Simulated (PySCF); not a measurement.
A mixed set of molecules.

All values: PBE0/def2-SVPD (PySCF) at GFN2-xTB geometries, gas phase, one conformer each. Core orbitals are frozen in the response; Δα² is half the sum of the squared differences of the principal polarisabilities.

Question: Rank by dipole moment, highest first.
A. `[CH2:1]=[CH:2][C:3](=[CH2:4])[C@@H:5]([F:6])[CH2:7][F:8]` with C1–C2–C3–C4 -179°, C2–C3–C5–F6 163°, C3–C5–C7–F8 143°
B. `[CH2:1]=[CH:2]/[C:3](=[CH:4]/[CH3:5])[C:6](=[O:7])[F:8]` with C1–C2–C3–C4 158°, C2–C3–C6–O7 151°
C. `[CH3:1][CH2:2][c:3]1[cH:4][cH:5][c:6]([F:7])[o:8]1` with C1–C2–C3–C4 94°

Answer: B (3.35 D), A (2.37 D), C (2.06 D).

Question: Rank by mean static polarisability, highest first.
A. `C(c1ccc(o1)F)C`
B. `Cc1cccn1C`
C. `C=CC(=C)O/C=C\F`
D. `C=C/C(=C/C)C(=O)F`

Answer: C (12.38 Å³), D (11.80 Å³), B (11.33 Å³), A (10.68 Å³).

Question: Rank by polarisability anisotropy Δα, highest first.
A. `[CH2:1]=[CH:2]/[C:3](=[CH:4]/[CH3:5])[C:6](=[O:7])[F:8]` with C1–C2–C3–C4 158°, C2–C3–C6–O7 151°
B. `[CH2:1]=[CH:2][C:3](=[CH2:4])[O:5]/[CH:6]=[CH:7]\[F:8]` with C1–C2–C3–C4 180°, C2–C3–O5–C6 -160°, C3–O5–C6–C7 -163°
C. `[CH2:1]=[CH:2][C:3](=[CH2:4])[C@@H:5]([F:6])[CH2:7][F:8]` with C1–C2–C3–C4 -179°, C2–C3–C5–F6 163°, C3–C5–C7–F8 143°
D. `[CH3:1][CH2:2][c:3]1[cH:4][cH:5][c:6]([F:7])[o:8]1` with C1–C2–C3–C4 94°
E. `Cc1cccn1C`

Answer: A (7.88 Å³), B (6.82 Å³), C (5.94 Å³), E (5.17 Å³), D (4.68 Å³).

All values together:

```
             SMILES  formula  μ (D)  HOMO (eV)  LUMO (eV)  α (Å³)  Δα (Å³)  electrons  α per electron (Å³)
    C=CC(=C)O/C=C\F   C6H7FO   2.10      -6.65      -1.02   12.38     6.82         60                0.206
C=CC(=C)[C@@H](F)CF   C6H8F2   2.37      -7.25      -1.26   11.34     5.94         62                0.183
  C=C/C(=C/C)C(=O)F   C6H7FO   3.35      -7.23      -1.85   11.80     7.88         60                0.197
          Cc1cccn1C    C6H9N   2.24      -5.74       0.61   11.33     5.17         52                0.218
       CCc1ccc(F)o1   C6H7FO   2.06      -6.34       0.29   10.68     4.68         60                0.178
```

Conformers: `[CH2:1]=[CH:2][C:3](=[CH2:4])[O:5]/[CH:6]=[CH:7]\[F:8]` with C1–C2–C3–C4 180°, C2–C3–O5–C6 -160°, C3–O5–C6–C7 -163°; `[CH2:1]=[CH:2][C:3](=[CH2:4])[C@@H:5]([F:6])[CH2:7][F:8]` with C1–C2–C3–C4 -179°, C2–C3–C5–F6 163°, C3–C5–C7–F8 143°; `[CH2:1]=[CH:2]/[C:3](=[CH:4]/[CH3:5])[C:6](=[O:7])[F:8]` with C1–C2–C3–C4 158°, C2–C3–C6–O7 151°; `[CH3:1][CH2:2][c:3]1[cH:4][cH:5][c:6]([F:7])[o:8]1` with C1–C2–C3–C4 94°.

Run times: 5 timed runs behind this (TDDFT PBE0/def2-SVPD; inputs of 15 to 16 atoms) took 24 s to 2 min of wall time each (median 37 s), on one thread of Arm Neoverse V2 or Intel Xeon Platinum 8488C (where recorded). Some hosts were shared, so the times are rough.
